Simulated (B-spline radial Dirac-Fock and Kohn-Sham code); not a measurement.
Electron momentum distribution of Pa⁴⁺: Compton profiles

System: protactinium as Pa⁴⁺, configuration [Rn] 5f1, inside a Watson sphere of charge -4 and radius 1.8 Å (a model of the Madelung potential; inside it an electron's potential energy is raised by 32.0 eV).

Input file task.json (cfg lists n, l and occupation; rrms is the nuclear radius in fm):

```json
{"items": [{
  "Z": 91,
  "q": 4,
  "cfg": [[1, 0, 2], [2, 0, 2], [2, 1, 6], [3, 0, 2], [3, 1, 6], [3, 2, 10], [4, 0, 2], [4, 1, 6], [4, 2, 10], [4, 3, 14], [5, 0, 2], [5, 1, 6], [5, 2, 10], [5, 3, 1], [6, 0, 2], [6, 1, 6]],
  "A": 231,
  "rrms": 5.6995,
  "watson": [-4, 1.8],
  "do": ["scatter"],
  "s": [0.0, 0.05, 0.1, 0.15, 0.2, 0.25, 0.3, 0.35, 0.4, 0.45, 0.5, 0.6, 0.7, 0.8, 0.9, 1.0, 1.1, 1.2, 1.4, 1.6, 1.8, 2.0, 2.5, 3.0, 3.5, 4.0, 5.0, 6.0],
  "pz": [0, 0.1, 0.14, 0.2, 0.29, 0.41, 0.59, 0.84, 1.2, 1.7, 2.4, 3.5, 4.9, 7.0, 10.0, 14.0, 20.0, 29.0, 41.0, 59.0, 84.0],
  "hv_scatter": [1000, 2000, 5000, 8047.8, 10000, 17479.3, 50000, 500000]
}]}
```

Launch: `python xray_run.py task.json out`

The computed values come from a radial atomic solver: the impulse approximation on Dirac-Fock densities. pz is in atomic units of momentum; subshell profiles are per electron, for a selection of subshells; open shells are spread over both j values by their weights.

```
  pz   J total   J 2p1/2   J 2p3/2   J 4p1/2   J 6p3/2
0.59     8.699    0.0130    0.0154    0.0738     0.370
0.84     7.894    0.0130    0.0154    0.0737     0.283
 1.2     6.706    0.0130    0.0154    0.0735     0.143
 1.7     5.602    0.0130    0.0154    0.0729    0.0405
 2.4     4.640    0.0130    0.0154    0.0708    0.0238
 3.5     3.324    0.0130    0.0154    0.0632    0.0128
 4.9     2.446    0.0130    0.0154    0.0471   0.00267
   7     1.784    0.0130    0.0153    0.0220   0.00196
  10     1.070    0.0128    0.0150   0.00645  0.000435
  14    0.5979    0.0124    0.0142   0.00508  0.000220
  20    0.3021    0.0111    0.0120   0.00242  8.56e-05
  29    0.1318   0.00819   0.00788  0.000375  1.54e-05
  41   0.05454   0.00459   0.00364  0.000285  1.26e-05
  59   0.02003   0.00168   0.00100  0.000142  4.12e-06
  84  0.007436  0.000445  0.000185  3.82e-05    < 1e-6
```

Question: What is the peak value J(0), and which subshell contributes most to it?

Answer: J(0) = 9.494. The 6p3/2 subshell gives the largest part, 18 %.

Mean momentum ⟨p⟩ by subshell (a.u.): 1s1/2 109, 2s1/2 38.8, 2p1/2 50.3, 2p3/2 40.8, 3s1/2 19.2, 3p1/2 22.9, 3p3/2 20.0, 3d3/2 24.1, 3d5/2 23.2, 4s1/2 10.3, 4p1/2 11.6, 4p3/2 10.4, 4d3/2 11.6, 4d5/2 11.3, 4f5/2 12.3, 4f7/2 12.1, 5s1/2 5.05, 5p1/2 5.44, 5p3/2 4.89, 5d3/2 4.94, 5d5/2 4.77, 5f5/2 3.67, 5f7/2 3.60, 6s1/2 2.21, 6p1/2 2.28, 6p3/2 2.02.
